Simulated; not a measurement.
Species: No. Configuration: [Rn] 5f14 7s2. All-electron calculation, Dirac Kohn-Sham, LDA (Slater exchange, Perdew-Wang correlation), spin-unpolarised, spherical densities, finite nucleus; Fermi nuclear charge, rms radius 5.9 fm (estimated from 0.836 A^(1/3) + 0.57 fm). Program: a radial shooting solver on a logarithmic mesh with Libxc functionals.

Normalised radial functions P(r) = r R(r) (large component), r in bohr:

r,6p1/2,5f7/2
0.0009338,0.0193,0.0000
0.001286,0.0252,0.0000
0.001785,0.0334,0.0000
0.002458,0.0443,0.0000
0.003386,0.0592,0.0000
0.004662,0.0792,0.0000
0.006421,0.1053,0.0000
0.008842,0.1371,0.0001
0.01227,0.1718,0.0005
0.0169,0.1967,0.0015
0.02328,0.1918,0.0045
0.03206,0.1290,0.0130
0.04415,-0.0086,0.0349
0.0608,-0.1845,0.0854
0.0844,-0.2724,0.1884
0.1162,-0.1146,0.3459
0.1601,0.2300,0.5092
0.2204,0.3654,0.5372
0.3035,-0.0224,0.2700
0.418,-0.5114,-0.2807
0.5757,-0.3184,-0.8288
0.7991,0.4956,-1.0412
1.101,1.0029,-0.8824
1.516,0.8637,-0.5820
2.087,0.4450,-0.3199
2.874,0.1409,-0.1513
3.958,0.0254,-0.0615
5.495,0.0021,-0.0198
7.567,0.0001,-0.0047
10.42,0.0000,-0.0007

6p1/2: eigenvalue -38.942 eV, 4 radial nodes at r = 0.0434, 0.130, 0.300, 0.661 bohr, <r> = 1.35 bohr, 90 % of the charge inside 1.96 bohr. 5f7/2: eigenvalue -4.812 eV, 1 radial node at r = 0.360 bohr, <r> = 1.09 bohr, 90 % of the charge inside 1.77 bohr.

The calculation behind this took 0.31 s on one thread of Intel Xeon Platinum 8259CL. The host was shared with other jobs, which can slow a run.
